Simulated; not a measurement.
The first iterations of a band of CH₄ClNSi (8 atoms, charge 0, multiplicity 1).

These are results of RHF/def2-SVP, not measurements.

| Item | Value |
| --- | --- |
| movable images | 9 |
| climbing image | yes |
| spring | 5.0 eV/Å² |
| optimiser | quadratic models (default) |
| start path | through a guess of the saddle point |
| force threshold | 0.05 eV/Å |
| iteration limit | 60 |
| end points | relaxed |

Image 0:

```xyz
8
Properties=species:S:1:pos:R:3
C -0.402 1.480 -0.042
N 0.401 0.642 0.412
Si 0.503 -1.063 0.168
Cl -1.004 -1.755 -1.100
H -1.228 1.231 -0.717
H -0.315 2.537 0.221
H 1.792 -1.385 -0.457
H 0.345 -1.745 1.459
```

Image 10:

```xyz
8
Properties=species:S:1:pos:R:3
C -0.122 1.828 -0.493
N -0.312 0.803 0.327
Si 0.240 -0.863 0.160
Cl -1.303 -2.076 -0.486
H 0.476 1.458 -1.343
H -0.859 1.025 1.143
H 1.310 -0.876 -0.843
H 0.662 -1.355 1.479
```

| iteration | highest image above the first end (eV) | largest band force component (eV/Å) |
| --- | --- | --- |
| 1 | 4.893 | 8.877 |
| 2 | 4.195 | 3.293 |
| 3 | 3.927 | 3.613 |
| 4 | 3.994 | 2.375 |

Does the band converge within its limit, and where does its top end?

The forces met the threshold. It ended after 12 iterations with the highest image 4.229 eV above the first end. Neighbouring images differ by up to 2.2 eV, so the band resolves the path poorly. A vibrational analysis at the climbing image gives 2 clearly imaginary modes (2532i, 126i cm⁻¹): a point of higher order, so a lower path passes nearby. The orbitals stay closed-shell, which can raise the energy where a bond breaks towards radicals; this wasn't checked here.

Run time: 2.4 min on 1 CPU thread of a shared host.
